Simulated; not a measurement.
Calculated with an electronic-structure code (gas phase, PBE0-D4/def2-TZVP geometries, no zero-point term in ΔE). CCSD(T)/CBS adds triple-zeta CCSD(T) − MP2 to the extrapolated MP2 energy (def2 sets, frozen cores). Functionals use def2-TZVPP. B3LYP here is the variant with VWN-RPA as its local correlation; programs differ in this. HSE06 is defined as in plane-wave codes. For Br, Ga outer-core shells are correlated without core-valence functions, which leaves a few kJ/mol of doubt a bond. Scalar relativity is left out up to krypton. Each species was taken in one conformer, which may not be the lowest.

Consider the redistribution: `O[CH2][GaH][Br]` + `OBCO` → `O[CH2][GaH][OH]` + `OBCBr`.

| level | ΔE (kJ/mol) | difference from CCSD(T)/CBS |
| --- | --- | --- |
| LDA (SPW92) | 39.3 | 6.9 |
| PBE-D4 | 32.9 | 0.5 |
| revPBE-D4 | 29.6 | -2.8 |
| BLYP-D4 | 26.3 | -6.1 |
| B97M-V | 36.4 | 4.0 |
| PBE0-D4 | 43.9 | 11.5 |
| r2SCANh-D4 | 39.1 | 6.7 |
| r2SCAN0-D4 | 44.3 | 11.9 |
| HSE06-D4 | 44.1 | 11.7 |
| BHLYP-D4 | 48.9 | 16.5 |
| CAM-B3LYP-D4 | 40.8 | 8.4 |
| ωB97X-V | 40.9 | 8.5 |
| B2PLYP | 33.2 | 0.8 |
| PBE-QIDH | 41.4 | 9.0 |
| PBE | 34.2 | 1.8 |
| revPBE | 33.4 | 1.0 |
| BLYP | 29.5 | -2.9 |
| r2SCAN | 35.6 | 3.2 |
| PBE0 | 44.9 | 12.5 |
| B3LYP | 39.0 | 6.6 |
| r2SCANh | 39.3 | 6.9 |
| r2SCAN0 | 44.6 | 12.2 |
| HSE06 | 45.0 | 12.6 |
| BHLYP | 49.6 | 17.2 |
| CAM-B3LYP | 41.8 | 9.4 |
| LC-ωPBE | 43.8 | 11.4 |
| RPA@PBE/def2-TZVPP | 23.6 | -8.8 |
| HF/def2-SVP | 73.6 | 41.2 |
| MP2/def2-SVP | 39.7 | 7.3 |
| CCSD/def2-SVP | 47.6 | 15.2 |
| CCSD(T)/def2-SVP | 43.2 | 10.8 |
| HF/def2-TZVPP | 61.9 | 29.5 |
| MP2/def2-TZVPP | 25.4 | -7.0 |
| SCS-MP2/def2-TZVPP | 27.0 | -5.4 |
| CCSD(T)/def2-TZVPP | 29.8 | -2.6 |
| HF/def2-QZVPP | 61.2 | 28.8 |
| MP2/def2-QZVPP | 26.6 | -5.8 |
| HF/CBS(def2) | 61.1 | 28.7 |
| MP2/CBS(def2) | 28.0 | -4.4 |
| CCSD/CBS(def2) | 37.6 | 5.2 |
| CCSD(T)/CBS | 32.4 | 0 |

Largest T1 diagnostic among the species: 0.014.

From BLYP to BHLYP (50 % exact exchange), in def2-TZVPP and without D4, ΔE moves by +20.1 kJ/mol. At CCSD(T), def2-SVP lies +10.8 kJ/mol from the extrapolated value and def2-TZVPP −2.6 kJ/mol.

CCSD(T)/CBS has its own doubt, a few kJ/mol and more with outer-core shells, so smaller differences from it don't rank the levels.

Wall times of runs on species here (8 to 9 atoms): revPBE-D4/def2-TZVPP single point (4 runs), 1.5 to 1.9 s each; LC-wPBE/def2-TZVPP single point (4 runs), 1.8 to 2.6 s each; CAM-B3LYP-D4/def2-TZVPP single point (4 runs), 2.2 to 3.8 s each; CCSD(T)/def2-SVP single point (4 runs), 2 to 8.5 s each; MP2/def2-QZVPP single point (4 runs), 13 to 20 s each; PBE0-D4/def2-TZVP vibrational analysis (4 runs), 75 s to 2.1 min each. They ran on 2 to 4 threads of various AMD EPYC and Arm Neoverse processors. The hosts were shared with other jobs. The program was a development build.
